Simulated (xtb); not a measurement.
xtb input (GFN-FF):

```bash
xtb mol.xyz --gfnff --opt tight --chrg 0 --uhf 0
```
mol.xyz:
```
7

C     -2.36108459    -0.30710393     0.17542439
B     -0.82854913    -0.10580046     0.03927639
I      0.47516275    -1.78734742    -0.17962402
I      0.02561265     1.85253229     0.14185670
H     -2.93358414     0.55524533    -0.16768020
H     -2.58264223    -0.42884390     1.24397238
H     -2.71561687    -1.20957385    -0.32355221
```

Output:

```
           -------------------------------------------------
          |                Calculation Setup                |
           -------------------------------------------------

          ==================== Thresholds ====================
          CN  :   150.00000
          rep :   500.00000
          disp:  2500.00000
          HB1 :   250.00000
          HB2 :   450.00000

          Pauling EN used:
          Z : 1  EN :  2.20
          Z : 5  EN :  2.04
          Z : 6  EN :  2.55
          Z :53  EN :  2.66
          electric field strengths (au): 0.000

           -------------------------------------------------
          |           Force Field Initialization            |
           -------------------------------------------------

          distances ...
          ----------------------------------------
          generating topology and atomic info file ...
          pair mat ...
          computing topology distances matrix with Floyd-Warshall algo ...
          making topology EEQ charges ...
          #fragments for EEQ constrain: 1
          ----------------------------------------
          generating topology and atomic info file ...
          pair mat ...
          computing topology distances matrix with Floyd-Warshall algo ...
          making topology EEQ charges ...
          #fragments for EEQ constrain: 1
          rings ...
          # BATM   12
          # H in HB   0
          doing iterative Hueckel for 1 subsystem(s) ...

  atom   neighbors  erfCN metchar sp-hybrid imet pi  qest     coordinates
    1  C       4    3.53   0.00         3    0    0  -0.045   -4.461803   -0.580342    0.331504
    2  B       3    2.78   0.01         2    0    0  -0.048   -1.565731   -0.199934    0.074222
    3  I       1    1.31   0.00         0    0    0  -0.024    0.897927   -3.377597   -0.339440
    4  I       1    1.31   0.00         0    0    0  -0.024    0.048401    3.500779    0.268070
    5  H       1    0.97   0.00         0    0    0   0.047   -5.543671    1.049262   -0.316870
    6  H       1    0.97   0.01         0    0    0   0.047   -4.880486   -0.810398    2.350767
    7  H       1    0.97   0.00         0    0    0   0.047   -5.131772   -2.285763   -0.611425

          #atoms :   7
          #bonds :   6
          #angl  :   9
          #tors  :   6
          #nmol  :   1
          #optfrag :   1
           -------------------------------------------------
          |                   G F N - F F                   |
          |          A general generic force-field          |
          |                  Version 1.0.3                  |
           -------------------------------------------------
[...]
 model hessian                  ...        0 min,  0.000 sec (  8.586%)
 ANC generation                 ...        0 min,  0.000 sec (  8.739%)
 coordinate transformation      ...        0 min,  0.000 sec (  2.015%)
 single point calculation       ...        0 min,  0.000 sec ( 25.458%)
 optimization log               ...        0 min,  0.000 sec ( 14.455%)
 hessian update                 ...        0 min,  0.000 sec (  1.283%)
 rational function              ...        0 min,  0.000 sec ( 17.527%)

================
 final structure:
================
7
 xtb: 6.7.1
C           -2.35042422383489       -0.30846415081403        0.20573229199979
B           -0.82250516859158       -0.10585899970215        0.04839090987480
I            0.43320683888687       -1.89641508892099       -0.19970337647643
I           -0.04185439595584        1.95002107186102        0.14002078415753
H           -2.88125612349525        0.55656790013893       -0.18423075990608
H           -2.59298558008785       -0.43139798004435        1.25842641246356
H           -2.66488290692146       -1.19534469251845       -0.33896283211320

 Bond Distances (Angstroems)
 ---------------------------
C1-B2=1.5493         C1-H5=1.0873         C1-H6=1.0873         C1-H7=1.0873         B2-C1=1.5493         B2-I3=2.2010
B2-I4=2.2010         I3-B2=2.2010         I4-B2=2.2010         H5-C1=1.0873         H6-C1=1.0873         H7-C1=1.0873
 C  H  Rav=1.0873 sigma=0.0000  Rmin=1.0873  Rmax=1.0873     3
 C  B  Rav=1.5493 sigma=0.0000  Rmin=1.5493  Rmax=1.5493     1
 I  B  Rav=2.2010 sigma=0.0000  Rmin=2.2010  Rmax=2.2010     2

 selected bond angles (degree)
 --------------------
H5-C1-B2=109.94                H6-C1-B2=109.46                H6-C1-H5=109.17                H7-C1-B2=109.94
H7-C1-H5=109.15                H7-C1-H6=109.17                I3-B2-C1=117.89                I4-B2-C1=117.89
I4-B2-I3=124.21

 selected dihedral angles (degree)
 ---------------------------------
I3-B2-C1-H5=209.12            I3-B2-C1-H6= 89.22            I3-B2-C1-H7=329.31            I4-B2-C1-H5= 30.69
I4-B2-C1-H6=270.78            I4-B2-C1-H7=150.88
           -------------------------------------------------
          |                Final Singlepoint                |
           -------------------------------------------------
         :::::::::::::::::::::::::::::::::::::::::::::::::::::
         ::                     SUMMARY                     ::
         :::::::::::::::::::::::::::::::::::::::::::::::::::::
         :: total energy              -0.675250183936 Eh    ::
         :: gradient norm              0.000237594371 Eh/a0 ::
         ::.................................................::
         :: bond energy               -0.699561134240 Eh    ::
         :: angle energy               0.000244450282 Eh    ::
         :: torsion energy             0.000229931479 Eh    ::
         :: repulsion energy           0.031477630167 Eh    ::
         :: electrostat energy        -0.003380766496 Eh    ::
         :: dispersion energy         -0.004119867710 Eh    ::
         :: HB energy                  0.000000000000 Eh    ::
         :: XB energy                  0.000000000000 Eh    ::
         :: bonded atm energy         -0.000140427419 Eh    ::
         :: external energy            0.000000000000 Eh    ::
         :: add. restraining           0.000000000000 Eh    ::
         :: total charge              -0.000000000000 e     ::
         :::::::::::::::::::::::::::::::::::::::::::::::::::::

           -------------------------------------------------
          |                Property Printout                |
           -------------------------------------------------

molecular dipole:
                 x           y           z       tot (Debye)
 q only:       -0.463      -0.061       0.046       1.192
           -------------------------------------------------
          |                Geometry Summary                 |
           -------------------------------------------------

      molecular mass/u    :      279.6545300
   center of mass at/Å    :        0.0155126       0.0031283      -0.0137268
  moments of inertia/u·Å² :        0.1098748E+03   0.9635912E+03   0.1070296E+04
rotational constants/cm⁻¹ :        0.1534258E+00   0.1749459E-01   0.1575044E-01

 * 6 selected distances

     #   Z          #   Z                                           value/Å
     1   6 C        2   5 B                                       1.5493038
     2   5 B        3  53 I                                       2.2010124
     2   5 B        4  53 I                                       2.2010124 (max)
     1   6 C        5   1 H                                       1.0872600
     1   6 C        6   1 H                                       1.0872506 (min)
     1   6 C        7   1 H                                       1.0872600

 * 3 distinct bonds (by element types)

   Z      Z             #   av. dist./Å        max./Å        min./Å
   1 H    6 C           3     1.0872569     1.0872600     1.0872506
   5 B    6 C           1     1.5493038     1.5493038     1.5493038
   5 B   53 I           2     2.2010124     2.2010124     2.2010124
Note: The following floating-point exceptions are signalling: IEEE_UNDERFLOW_FLAG IEEE_DENORMAL
normal termination of xtb

optimized geometry written to: xtbopt.xyz

           -------------------------------------------------
          | TOTAL ENERGY               -0.675250183936 Eh   |
          | GRADIENT NORM               0.000237594371 Eh/α |
           -------------------------------------------------
########################################################################
[WARNING] Runtime exception occurred
-1- gfnff_setup: Could not read topology file.
########################################################################

------------------------------------------------------------------------
------------------------------------------------------------------------
 total:
 SCF:
 ANC optimizer:
```
